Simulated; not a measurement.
Reactions of `BCBS`.

Calculated with an electronic-structure code (gas phase, PBE0-D4/def2-TZVP geometries, no zero-point term in ΔE). CBS: MP2 limit from def2 TZ/QZ plus the TZ coupled-cluster correction, frozen cores. This one scheme is used for every species. Functionals use def2-TZVPP. B3LYP here is the variant with VWN-RPA as its local correlation; programs differ in this. One conformer a species, not always the lowest.

```
                                 reaction  CCSD(T)/CBS(def2) (kJ/mol)
`BCBS` + `[SiH3]Cl` → `B[SiH2]Cl` + `CBS`                          38
            `BCBS` + `BO` → `BOB` + `CBS`                         -93
  `BCBS` + `O[SiH3]` → `[SiH3]OBS` + `BC`                         -99
`BCBS` + `O[SiH2]F` → `F[SiH2]OBS` + `BC`                           ?
          `BCBS` + `OCO` → `BOCO` + `CBS`                        -123
`BCBS` + `N=C(F)S` → `B/N=C(/F)S` + `CBS`                           ?
```

Q: Fill in the missing values. (Estimate.)

A: Computed: `BCBS` + `O[SiH2]F` → `F[SiH2]OBS` + `BC`: -95.8 kJ/mol; `BCBS` + `N=C(F)S` → `B/N=C(/F)S` + `CBS`: -95.3 kJ/mol.

Largest T1 diagnostic: 0.015, for `B/N=C(/F)S`.

Wall-clock times of runs on species here: PBE0-D4/def2-TZVP vibrational analysis (13 runs), 13 s to 5.5 min each. They ran on 2 to 4 threads of various Arm Neoverse and Intel Xeon processors (where recorded). Some shared hosts; development build.
